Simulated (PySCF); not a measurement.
Isomers C₉H₁₈Si:

A. `C1CC([C@@H]2CCC[SiH2]C2)C1`
B. `[C@]12(C[SiH3])CCC[C@H]1CCC2`
C. `InChI=1S/C9H18Si/c1-9-5-4-8-10(9)6-2-3-7-10/h9H,2-8H2,1H3/t9-/m0/s1`
D. `C[C@H]1CC[Si]2(CCCC2)C1`

Spectrum 1. 1H NMR (300 MHz, computed): δ 1.91 (m, 1H), 1.90 (m, 1H), 1.78 (m, 1H), 1.32 (m, 1H), 1.08 (d, 3H), 1.04 (m, 1H), 1.03 (m, 1H), 0.82 (m, 1H), 0.82 (m, 1H), 0.81 (m, 1H), 0.79 (m, 1H), 0.74 (m, 1H), 0.57 (m, 1H), 0.40 (m, 1H), 0.38 (m, 1H), 0.04 (m, 1H). 13C{1H} NMR (computed): δ 38.7 (CH), 38.7 (CH2), 30.4 (CH2), 30.3 (CH2), 25.0 (CH3), 23.2 (CH2), 15.5 (CH2), 14.9 (CH2), 14.6 (CH2).

Spectrum 2. 1H NMR (300 MHz, computed): δ 3.86 (t, 3H), 1.85 (m, 1H), 1.70 (m, 2H), 1.49 (m, 2H), 1.42 (m, 2H), 1.41 (m, 2H), 1.38 (m, 2H), 1.17 (m, 2H), 0.86 (q, 2H). 13C{1H} NMR (computed): δ 51.6 (C), 50.3 (CH), 45.9 (CH2), 36.6 (CH2), 28.1 (CH2), 24.6 (CH2).

Spectrum 3. 1H NMR (300 MHz, computed): δ 4.11 (m, 1H), 4.02 (m, 1H), 1.99 (m, 1H), 1.96 (m, 1H), 1.92 (m, 1H), 1.74 (m, 1H), 1.66 (m, 1H), 1.61 (m, 1H), 1.52 (m, 1H), 1.45 (m, 1H), 1.45 (m, 1H), 1.26 (m, 1H), 0.84 (m, 1H), 0.81 (m, 1H), 0.77 (m, 1H), 0.50 (m, 1H), 0.49 (m, 1H), -0.07 (m, 1H). 13C{1H} NMR (computed): δ 47.2 (CH), 45.9 (CH), 33.5 (CH2), 29.4 (CH2), 29.1 (CH2), 27.1 (CH2), 18.4 (CH2), 12.1 (CH2), 9.3 (CH2).

Spectrum 4. 1H NMR (300 MHz, computed): δ 1.92 (m, 1H), 1.92 (m, 1H), 1.90 (m, 1H), 1.87 (m, 1H), 1.20 (m, 1H), 1.07 (m, 1H), 1.06 (d, 3H), 1.03 (m, 1H), 0.84 (m, 1H), 0.76 (m, 1H), 0.73 (m, 1H), 0.68 (m, 1H), 0.63 (m, 1H), 0.57 (m, 1H), 0.50 (m, 1H), 0.47 (m, 1H). 13C{1H} NMR (computed): δ 40.5 (CH2), 30.9 (CH2), 30.3 (CH2), 29.0 (CH2), 23.0 (CH), 17.5 (CH3), 15.3 (CH2), 14.7 (CH2), 10.8 (CH2).

PySCF calculation with NMR shieldings at PBE0/pcSseg-1/GIAO and coordinates at the PBE0-D3(BJ)/def2-SVP level; non-relativistic, a single conformation, equivalent nuclei averaged, no solvent model.

Referencing at the same level of theory: 1H and 13C against TMS. Where no couplings were computed, multiplicities follow the n + 1 count of equivalent neighbours, and m marks all less simple cases (inequivalent or close neighbours, rings, F or P nearby). Shifts are as computed. Against solution values, carbons near 30 ppm lie about +2 ppm off and those near 130 ppm about +5 ppm. Of 1211 compounds with measured shifts, 218 miss one by over three times the rms of a fit or turn the order of signals round; such compounds aren't used in these exercises.

Which spectrum belongs to which compound?

Answers

1–D, 2–B, 3–A, 4–C.

- Spectrum 1 (D): 9 13C signals; δC 38.7 is an sp3 CH in a ring; δC 38.7 is an sp3 CH2 in a ring.
- Spectrum 2 (B): 6 13C signals; δC 51.6 is a quaternary sp3 carbon in a ring; δC 50.3 is an sp3 CH in a ring.
- Spectrum 3 (A): 9 13C signals; δC 47.2 is an sp3 CH in a ring; δC 45.9 is an sp3 CH in a ring.
- Spectrum 4 (C): 9 13C signals; δC 40.5 is an sp3 CH2 in a ring; δC 30.9 is an sp3 CH2 in a ring.

Time and hardware: 4 timed runs behind this (PBE0/pcSseg-1 NMR shielding; inputs of 28 atoms) took 67 s to 3.6 min of wall time each, on one thread of AMD EPYC or Arm Neoverse N1 (where recorded). Some hosts were shared, so the times are rough.
